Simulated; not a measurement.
Consider the formal exchange of groups at the Si–Al bond: `[AlH2][SiH]1CBC1` + tert-butanol → `B1C[SiH2]C1` + `CC(C)(C)[O][AlH2]`.

Calculated with an electronic-structure code (gas phase, PBE0-D4/def2-TZVP geometries, no zero-point term in ΔE). CCSD(T)/CBS is the MP2 limit (def2-TZVPP, def2-QZVPP) plus CCSD(T) − MP2 in def2-TZVPP, frozen cores. Functionals use def2-TZVPP. B3LYP here is the variant with VWN-RPA as its local correlation; programs differ in this. Each species was taken in one conformer, which may not be the lowest.

Problem. Is it downhill or uphill in electronic energy at CCSD(T)/CBS, and by how much? (Best estimate.)

Solution. Computed: Downhill: ΔE = -131.6 kJ/mol.

Problem. What do these levels give: B97M-V, r2SCANh-D4, B2PLYP, PBE0, B3LYP, CCSD(T)/def2-SVP? (Best estimate.)

Solution. Computed: B97M-V -135.8, r2SCANh-D4 -131.5, B2PLYP -138.2, PBE0 -115.7, B3LYP -134.5, CCSD(T)/def2-SVP -135.7 kJ/mol.

Largest T1 diagnostic among the species: 0.013.

From BLYP to BHLYP (50 % exact exchange), in def2-TZVPP and without D4, ΔE moves by −12.3 kJ/mol. In def2-TZVPP, CCSD(T) changes the Hartree–Fock value by +18.5 kJ/mol (the triples alone add +3.2 kJ/mol) and MP2 changes it by +10.4 kJ/mol. Leaving LDA and LC-ωPBE aside and taking each functional with its dispersion term where it has one, the values, not all of them listed here, spread over 32.6 kJ/mol, from CAM-B3LYP-D4 to PBE-D4. LDA lies −8.4 kJ/mol from PBE without D4.

Wall times of runs on species here (11 to 17 atoms): PBE-D4/def2-TZVPP single point (4 runs), 1.4 to 8 s each on 2 to 4 threads, plus one NVIDIA H100 GPU for one of the runs; CCSD(T)/def2-TZVPP single point (4 runs), 25 s to 17 min each on 2 to 4 threads, plus one NVIDIA H100 GPU for one of the runs. They ran on AMD EPYC 9R45 or Arm Neoverse V1 (where recorded). Some hosts and some GPUs were shared, and the program was a development build.
